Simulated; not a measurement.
Ca+, 19 electrons, occupied as [Ar] 4s1.

Calculated with a radial shooting solver on a logarithmic mesh with Libxc functionals: scalar-relativistic Kohn-Sham, r2SCAN, spin-unpolarised, spherical densities, finite nucleus; meta-GGA in the generalised Kohn-Sham scheme; Fermi nuclear charge, rms radius 3.4776 fm.

Energy parts (hartree):
| part | energy |
|---|---|
| total | -680.27905 |
| kinetic | 684.94070 |
| electron-nucleus | -1610.60768 |
| Hartree | 281.39864 |
| exchange-correlation | -36.01070 |

Orbitals (lengths in bohr, moments of r in powers of bohr; <r^-3> diverges for s and p1/2):
| orbital | occ. | eigenvalue (hartree) | <r^2> | <r^-3> | <1/r> | <r> |
|---|---|---|---|---|---|---|
| 1s | 2 | -146.0592 | 0.007948 | - | 19.74 | 0.07685 |
| 2s | 2 | -15.73192 | 0.1561 | - | 4.064 | 0.3631 |
| 2p | 6 | -12.71925 | 0.1325 | 187.3 | 3.952 | 0.3273 |
| 3s | 2 | -2.05060 | 1.539 | - | 1.204 | 1.156 |
| 3p | 6 | -1.31521 | 1.885 | 19.40 | 1.076 | 1.266 |
| 4s | 1 | -0.32535 | 15.43 | - | 0.3464 | 3.698 |

The highest occupied level is 4s at -8.853 eV. The electron density at the nucleus is 6184 e/bohr^3 (large components only). For comparison, the ionisation energy in NIST's Atomic Spectra Database is 11.872 eV (measured). In exact Kohn-Sham theory the highest level is minus the ionisation energy, but local and semilocal functionals leave it too shallow, through self-interaction and a potential that decays too fast; potentials with the right tail come closer. Summed over all electrons, <r^2> = 30.95 bohr^2, which gives a Langevin (diamagnetic) susceptibility term of -24.5 x 10^-6 cm^3/mol.

Beside tabulated values, note that spin-unpolarised runs miss the spin-polarisation part of the exchange energy of open shells.

Run time: the run behind this needed 0.05 s of wall time on one thread of Intel Xeon 6975P-C. The host was shared with other jobs.
